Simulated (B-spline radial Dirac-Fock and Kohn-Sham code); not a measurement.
Method: independent-particle radiative and Coulomb Auger rates from relativistic LDA hole-state orbitals, with Dirac-Fock energies. Computed with an atomic code on a B-spline grid. Free neutral atoms.

Problem. Order these holes by fluorescence yield, smallest first.
A. Te M5 (3d5/2)
B. Ca L3 (2p3/2)
C. Cs L2 (2p1/2)
D. Pd L3 (2p3/2)
E. Fm K (1s)

Solution. B (0.000238), A (0.000320), D (0.0526), C (0.0964), E (0.981).
